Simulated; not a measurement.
A set of 12 reactions (group exchange), with CCSD(T)/CBS values in kJ/mol:

```
                                                                 reaction     ΔE
`[OH][Al]([F])[CH2][SeH]` + `OC=S` → `OC(=S)[SeH]` + `[CH3][Al]([OH])[F]`  -36.3
                              `C=CS[SiH3]` + `CCF` → `C=CCCF` + `[SiH3]S`   -8.8
             `O[PH][SbH2]` + `[SiH3][GaH2]` → `OP[SiH2][GaH2]` + `[SbH3]`  -16.9
          `C[SiH]([AlH2])Cl` + `C[SiH3]` → `C[SiH2][SiH]([AlH2])Cl` + CH₄  -11.2
    `C[SiH](F)BS` + `CC(C)(C)C[SiH3]` → `C[SiH](F)B[SiH3]` + `CC(C)(C)CS`  154.4
          `C[SiH](Cl)CF` + `CN(C)[SiH3]` → `FC[SiH]([SiH3])Cl` + `CN(C)C`  112.0
                                 `SC[SiH2]SS` + CH₄ → `C[SiH2]SS` + CH₃SH   -3.8
     `C=C(Br)N[SiH3]` + `[CH3][AlH2]` → `C=[C](Br)[AlH][CH3]` + `N[SiH3]`  -61.0
  `CO[SiH](C)O` + `O=CC[SiH](O)Cl` → `CO[Si@@H](O)[Si@@H](O)Cl` + `CCC=O`   80.5
                          `[CH3][AlH][I]` + `CC` → `C[CH2][AlH][I]` + CH₄    6.2
      `[CH3][Ge]([OH])([F])[F]` + CH₄ → `[CH3][Ge]([CH3])([OH])[F]` + H–F   81.9
        `[CH3][AlH][B](C)F` + `O=CCBr` → `CB(F)C=O` + `[CH3][AlH][CH2]Br`  -45.7
```

Program: an electronic-structure code. Geometries: PBE0-D4/def2-TZVP. ΔE: electronic, gas phase. CBS: MP2 limit from def2 TZ/QZ plus the TZ coupled-cluster correction, frozen cores. This one scheme is used for every species. DFT in def2-TZVPP. def2 core potentials past Kr. For Br, Ga, Ge, I, Sb, Se outer-core shells are correlated without core-valence functions, which leaves a few kJ/mol of doubt a bond. Scalar relativity is left out up to krypton. One conformer a species, not always the lowest. Close contacts that the SMILES don't draw, and that count in the energies: Se···Al 2.74 Å in `[OH][Al]([F])[CH2][SeH]`; Ga···O 2.19 Å in `OP[SiH2][GaH2]`.

(1) Give the mean, mean absolute and largest difference (level minus CCSD(T)/CBS, kJ/mol) for: PBE-D4, r2SCAN-D4, ωB97X-V, ωB97M-V, B2PLYP, PBE0, MP2/def2-TZVPP, SCS-MP2/def2-TZVPP, CCSD/def2-TZVPP, CCSD(T)/def2-TZVPP, HF/def2-QZVPP, MP2/def2-QZVPP, HF/CBS(def2), CCSD/CBS(def2). (Best estimate.)

The largest T1 diagnostic in the set is 0.018, for `OC=S` (customary mark 0.02).

CCSD(T)/CBS is a level of theory with its own doubt, and the functionals carry their triple-zeta basis error, so these figures describe this set and don't rank the functionals.

Results:

(1) The calculation gave: 
| level | mean | mean absolute | largest |
| --- | --- | --- | --- |
| PBE-D4 | -1.3 | 8.0 | -18.1 |
| r2SCAN-D4 | 1.5 | 5.1 | 14.9 |
| ωB97X-V | 0.5 | 4.4 | 12.5 |
| ωB97M-V | 1.9 | 4.2 | 9.3 |
| B2PLYP | 2.2 | 4.0 | 14.7 |
| PBE0 | -0.2 | 6.1 | -11.9 |
| MP2/def2-TZVPP | 2.2 | 4.6 | 8.5 |
| SCS-MP2/def2-TZVPP | 2.4 | 3.2 | 9.3 |
| CCSD/def2-TZVPP | 0.1 | 2.7 | 6.3 |
| CCSD(T)/def2-TZVPP | -0.1 | 2.1 | -8.6 |
| HF/def2-QZVPP | 4.6 | 9.5 | 31.7 |
| MP2/def2-QZVPP | 2.5 | 4.4 | 10.0 |
| HF/CBS(def2) | 4.6 | 9.5 | 31.9 |
| CCSD/CBS(def2) | 0.2 | 1.7 | -2.8 |

Wall-clock times of runs on species here (2 to 20 atoms): PBE-D4/def2-TZVPP single point (45 runs), 0.2 to 15 s each on 2 to 4 threads, plus one NVIDIA H100 GPU for 4 of the runs; r2SCAN-D4/def2-TZVPP single point (45 runs), 0.5 to 20 s each on 2 to 4 threads, plus one NVIDIA H100 GPU for 4 of the runs; wB97X-V/def2-TZVPP single point (45 runs), 0.4 to 27 s each on 2 to 4 threads, plus one NVIDIA H100 GPU for 4 of the runs; MP2/def2-QZVPP single point (36 runs), 4.2 to 61 s each on 2 to 4 threads, plus one NVIDIA H100 GPU for 6 of the runs; CCSD(T)/def2-QZVPP single point (8 runs), 0.75 s to 6.2 min each on 2 to 4 threads; PBE0-D4/def2-TZVP vibrational analysis (31 runs), 1.2 s to 5.1 min each on 2 to 4 threads, plus one NVIDIA H100 GPU for 2 of the runs. They ran on various AMD EPYC, Arm Neoverse and Intel Xeon processors (where recorded). Some hosts and some GPUs were shared with other jobs. The program was a development build.
